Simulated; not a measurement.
The gradient vanishes at this geometry of [MoF5]+.

```xyz
6

Mo     0.0000     0.0000     0.0000
F      1.2123    -0.7371     1.1305
F     -1.2124     0.7371    -1.1304
F      0.2104     1.5771     0.8026
F      1.0283    -0.4375    -1.3881
F     -1.2387    -1.1395     0.5854
```
Charge +1, spin multiplicity 1.

Question: Minimum or saddle, according to PBE/def2-TZVP with def2 ECPs, restricted?

Answer: Minimum. Harmonic wavenumbers (cm⁻¹): 101, 101, 229, 229, 276, 312 (the lowest ones).
